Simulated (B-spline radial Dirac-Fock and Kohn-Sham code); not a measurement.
X-ray scattering factor of Cf⁺

System: Cf⁺, 1s2 2s2 2p6 3s2 3p6 3d10 4s2 4p6 4d10 4f14 5s2 5p6 5d10 5f9 6s2 6p6 7s1 7p1 (an excited configuration).

Calculated with a radial finite-basis atomic code, using Dirac-Fock densities. f₀ is the Fourier transform of the spherical electron density, S the Waller-Hartree incoherent function, and s = sin θ/λ. The electron scattering factor follows from the Mott-Bethe formula f_e = 0.023934 Å⁻¹·(Z − f₀)/s².

```
s (Å⁻¹)      f₀       S  f_e (Å)
      0  97.000   0.000        –
   0.07  94.255   3.144   18.291
   0.09  92.792   4.494   15.388
   0.11  91.197   5.844   13.455
   0.14  88.656   7.852   11.410
   0.18  85.088  10.446    9.538
   0.22  81.393  12.884    8.212
   0.27  76.752  15.717    6.976
   0.34  70.577  19.432    5.678
   0.42  64.344  23.390    4.566
   0.52  57.852  27.816    3.554
   0.65  51.081  32.929    2.658
   0.81  44.493  38.562    1.952
   1.01  38.085  44.716    1.406
   1.26  31.898  51.121    0.997
   1.56  26.017  56.874    0.708
   1.95  20.248  62.487    0.489
   2.43  15.882  68.211    0.333
   3.02  13.087  74.010    0.223
   3.76  10.652  79.242    0.148
   4.68   7.992  83.437    0.098
   5.83   5.872  86.902    0.065
   7.25   4.704  89.742    0.042
```

f₀ starts at the number of electrons, 97, and has fallen to half at s ≈ 0.71 Å⁻¹. The sum of ⟨r²⟩ over the electrons is 87.55 bohr². For an ion f_e diverges as s goes to zero, because of the net charge.
